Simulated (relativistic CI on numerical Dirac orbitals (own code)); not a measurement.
## Bk3+: 5f valence photoemission

Computed with this model: Dirac-Coulomb-Breit CI, orbitals from a KLI potential per configuration, model QED (radiative potential, 1s self-energy scaled to tabulated hydrogen-like ionisation energies), valence Slater integrals scaled by 0.9, multiplet model of photoemission in the sudden approximation; configurations [Rn] 5f8 → [Rn] 5f7; 80 K; Lorentzian 0.2 eV and Gaussian 0.3 eV FWHM. Energies are those of the free ion, without screening or charge transfer. The energies are binding energies and can lie tens of eV above those of solids. S is read from ⟨S²⟩ = S(S + 1).

Field parameters in Wybourne normalisation. The field is a parameter set, without covalency.

free ion: ground-state S = 2.78, centroid 37.51 eV. Peaks (eV, height): 33.8 (57), 36.5 (28), 37.6 (100), 38.8 (50), 39.3 (47), 39.9 (27), 40.5 (12).

D3h, B20 = 2300, B40 = -130, B60 = -610, B66 = 170 cm⁻¹: ground-state S = 2.78, centroid 37.53 eV. Peaks (eV, height): 33.9 (52), 36.5 (26), 37.6 (100), 38.8 (46), 39.4 (38), 40.0 (19), 40.6 (10).

Strongest unbroadened transitions for D3h, B20 = 2300, B40 = -130, B60 = -610, B66 = 170 cm⁻¹:

```tsv
Energy (eV)	Relative strength
33.85	65.9
33.86	20.2
36.51	21.6
36.55	15.2
36.99	14.5
37.57	100.0
37.75	13.3
37.76	11.1
37.79	18.0
37.85	15.7
37.89	12.7
38.79	26.5
38.82	22.3
39.31	15.8
39.43	11.6
39.45	10.4
40.00	13.0
40.61	11.3
```
